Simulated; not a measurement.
Species: H3SiO, a reaction's saddle point (not a stable radical), charge 0, doublet.
wB97X-D3(BJ)/def2-SVP geometry:
```
Si
O 1 1.6018
H 2 1.4619 1 66.54
H 3 0.9573 2 141.25 1 5.11
H 1 1.5125 2 119.06 3 94.04
```
Charge 0, spin multiplicity 2.

Hartree-Fock and CCSD correlation energies in hartree. UHF or UKS for unpaired electrons; spin-orbit terms are left out. Correlated methods leave the cores frozen. No relativity.

| basis | X | E(HF) | E(corr, CCSD) |
|---|---|---|---|
| cc-pV(T+d)Z | 3 | -365.45647 | -0.39355 |
| cc-pV(Q+d)Z | 4 | -365.46735 | -0.41779 |
| cc-pV(5+d)Z | 5 | -365.46982 | withheld |

Task: Fit E(corr) = E∞ + A/X³ to X = 3 and 4, predict X = 5, and compare with the run.

Result: A = (-0.39355 - (-0.41779))/(1/27 - 1/64) = 1.1321; E∞ = -0.41779 - A/64 = -0.43548; at X = 5, E∞ + A/125 = -0.42642. The run gave -0.42636, 0.06 mEh above the prediction. The same form on X = 4 and 5 gives E∞ = -0.43535, 0.13 mEh above the first estimate.
